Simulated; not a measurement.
Species: praseodymium atom, Pr (charge 0, quartet).

Wanted: ionisation energy (to the quintet state of charge +1; each state is the SCF solution reached for its spin; the UHF <S^2> is 4.18 for the quartet (pure: 3.75); for the quartet T1 is 0.073), in eV. UHF or UKS for open shells. No spin-orbit coupling. Past Kr the def2 sets carry scalar-relativistic core potentials. 

```tsv
level	program	ionisation energy (eV)
SVWN5/def2-TZVP	unnamed code	5.67
PBE/def2-TZVP	unnamed code	5.46
B3LYP/def2-TZVP	unnamed code	5.54
PBE0/def2-TZVP	unnamed code	5.36
CAM-B3LYP/def2-TZVP	unnamed code	5.45
wB97X-V/def2-TZVP	unnamed code	5.31
```

The program is a first-principles code.
